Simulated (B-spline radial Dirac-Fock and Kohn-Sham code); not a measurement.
## Diagram lines of Cm³⁹⁺

System: the Cm³⁹⁺ ion, configuration [Kr] 4d10 4f11.

The run's input, task.json:

```json
{"items": [{
  "Z": 96,
  "q": 39,
  "cfg": [[1, 0, 2], [2, 0, 2], [2, 1, 6], [3, 0, 2], [3, 1, 6], [3, 2, 10], [4, 0, 2], [4, 1, 6], [4, 2, 10], [4, 3, 11]],
  "A": 247,
  "rrms": 5.8153,
  "do": ["binding"]
}]}
```

Command: `python xray_run.py task.json out`

Calculated with a radial B-spline solver, using Dirac-Fock ΔSCF + Breit + QED. A line energy is the difference of two single-hole energies; the list is a selection of electric-dipole transitions between resolved j subshells. No correlation.

```csv
line,energy (keV),wavelength (Å)
Kβ2' (K-N3),127.179,0.097488
Kβ2'' (K-N2),126.865,0.097729
Kβ1 (K-M3),123.446,0.10044
Kβ3 (K-M2),122.338,0.10135
Kα1 (K-L3),109.282,0.11345
Kα2 (K-L2),104.595,0.11854
Lγ3 (L1-N3),23.459,0.52851
Lγ2 (L1-N2),23.145,0.53569
Lγ1 (L2-N4),22.870,0.54212
Lγ5 (L2-N1),22.088,0.56132
Lβ3 (L1-M3),19.726,0.62852
Lβ1 (L2-M4),19.462,0.63706
```
